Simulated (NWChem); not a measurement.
|  | SMILES | formula | geometry optimised at |
|---|---|---|---|
| A | NC[Si](N)(F)F | CH6F2N2Si | B3LYP/6-31G* (spherical d) |
| B | F[Si](F)(NC)N | CH6F2N2Si | B3LYP/6-31G* (spherical d) |
| C | C[C@@H](F)[SiH](F)F | C2H5F3Si | PBE0/def2-SVP |
| D | N[SiH](N)C(F)F | CH6F2N2Si | B3LYP/6-31G* (spherical d) |

Rank by dipole moment, lowest first, as NWChem gives it at B3LYP/def2-TZVP. Flexible species stand in one conformer each, which need not be the lowest.

D (1.75 D), A (2.27 D), B (2.57 D), C (3.14 D)
